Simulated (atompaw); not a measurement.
# Building the PAW (atompaw) potential for La (LDA (PW92), scalar-relativistic).

- Element: La (Z = 57)
- Generator: atompaw 4.2.0.5
- Type: PAW
- Functional: LDA (PW92)
- Relativity: scalar-relativistic
- Frozen core: [Kr] 4d10
- Valence charge: 11
- Reference configuration: 4f0 5s2 5p6 5d1 6s2 6p0
- Partial waves: 5s (bound): rc 2.65 bohr; 6s (bound): rc 2.30 bohr; 5p (bound): rc 2.80 bohr; 6p (bound, empty): rc 2.60 bohr; 5d (bound): rc 2.80 bohr; 5d channel at 0.7 Ry: rc 2.80 bohr; 4f (bound, empty): rc 1.75 bohr; 4f channel at 0.15 Ry: rc 1.75 bohr
- Local potential: bessel scheme, radius 2.30 bohr
- Core correction: smooth core density matched at 2.60 bohr
- Augmentation charge: besselshape compensation charge, radius 2.50 bohr; PAW radius 2.80 bohr; waves and projectors: custom polynom gramschmidtortho

All-electron outer shells of the reference configuration (LDA (PW92), scalar-relativistic, ld1.x):

```tsv
shell	level (eV)	outermost node (bohr)	outermost maximum (bohr)
4p	-199.61	0.34	0.63
4d	-103.83	0.32	0.68
5s	-39.07	0.77	1.41
5p	-22.48	0.83	1.58
4f	-4.59	–	0.75
6s	-3.81	1.86	3.74
5d	-3.20	0.95	2.24
6p	-1.41	2.20	4.93
```

Task: Does this generation succeed?

Result: No. atompaw 4.2.0.5 stopped with "atompaw: The overlap operator has at least one negative eigenvalue!": the overlap operator built from these waves and projectors is not positive definite.

The atompaw run behind this lasted 13 s of wall time on one thread (processor not recorded).
